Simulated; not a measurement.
Reaction (isomerisation): `CS[CH](O)[InH2]` → `C[CH](O)[InH][SH]`

Gas-phase electronic energies from the program, PBE0-D4/def2-TZVP geometries. CBS: MP2 limit from def2 TZ/QZ plus the TZ coupled-cluster correction, frozen cores. def2 core potentials past Kr. For In outer-core shells are correlated without core-valence functions, which leaves a few kJ/mol of doubt a bond. One conformer a species, not always the lowest. Close contacts that the SMILES don't draw, and that count in the energies: In···S 2.82 Å in `CS[CH](O)[InH2]`.

```json
{"level": "MP2/def2-TZVPP", "ΔE (kJ/mol)": "-145.6"}
{"level": "MP2/def2-QZVPP", "ΔE (kJ/mol)": "-143.9"}
```

(1) What does CCSD(T)/CBS give? (Best estimate.)

Largest T1 diagnostic among the species: 0.014.

Answers

(1) Computed: -142.0 kJ/mol. The listed levels differ from it by -3.6, -1.9 kJ/mol.

The D4 term adds +4.9 kJ/mol with B3LYP and +2.3 kJ/mol with PBE0; it sums over pairs of atoms, weighted by their polarisabilities, and B3LYP, whose exchange is more repulsive, gets the larger term. In def2-TZVPP, CCSD(T) changes the Hartree–Fock value by +11.5 kJ/mol (the triples alone add +3.5 kJ/mol) and MP2 changes it by +10.5 kJ/mol.

B3LYP here is the variant with VWN-RPA as its local correlation; programs differ in this.

CCSD(T)/CBS has its own doubt, a few kJ/mol and more with outer-core shells, so smaller differences from it don't rank the levels.

Wall-clock times of runs on species here (12 atoms): PBE0-D4/def2-TZVPP single point (2 runs), 2.2 to 4.8 s each; MP2/def2-QZVPP single point (2 runs), 4.8 to 8 s each; CCSD(T)/def2-TZVPP single point (2 runs), 10 to 11 s each; PBE0-D4/def2-TZVP relaxation (2 runs), 35 to 43 s each. They ran on one NVIDIA H100 GPU, with 2 threads of AMD EPYC 7R13. The hosts and some GPUs were shared with other jobs. The program was a development build.
